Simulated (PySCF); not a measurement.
# Bh⁸¹⁺: ionisation energy

Bh⁸¹⁺ [Ar] 3d8 (3F) → Bh⁸²⁺ [Ar] 3d7 (4F), as a difference of total energies. All numbers are calculated (PySCF 2.14, scalar relativity by spin-free X2C-1e, in an even-tempered Gaussian basis (16 s from 30 bohr⁻², ratio 2.5; 13 p from 39 bohr⁻², ratio 2.5; 7 d from 39 bohr⁻², ratio 2.5; 4 f from 150 bohr⁻², ratio 2.7; 3 g from 220 bohr⁻², ratio 2.7)). Correlated levels: outer shells: [Ne] frozen; virtual orbitals above 40 to 60 times the deepest correlated orbital energy dropped. The calculations carry no spin-orbit coupling.

```json
{"method": "UHF", "ionisation energy (eV)": "11504.7"}
{"method": "LDA", "ionisation energy (eV)": "11502.1"}
{"method": "PBE", "ionisation energy (eV)": "11502.9"}
{"method": "PBE0", "ionisation energy (eV)": "11504.0"}
{"method": "r2SCAN", "ionisation energy (eV)": "11506.7"}
{"method": "PBEsol", "ionisation energy (eV)": "11502.1"}
{"method": "B2PLYP", "ionisation energy (eV)": "11504.9"}
{"method": "MP2 (outer shells)", "ionisation energy (eV)": "11506.3"}
{"method": "SCS-MP2 (outer shells)", "ionisation energy (eV)": "11506.2"}
```

Spin-orbit coupling is strong in these open shells (close to jj coupling). The scalar numbers leave it out and a first-order estimate fails, so it can dominate the gap to the real levels.

Breit and QED terms and the two-electron picture change are absent.

For comparison: 11340 ± 160 eV (theoretical estimate listed by NIST; NIST Atomic Spectra Database, ionization energies).
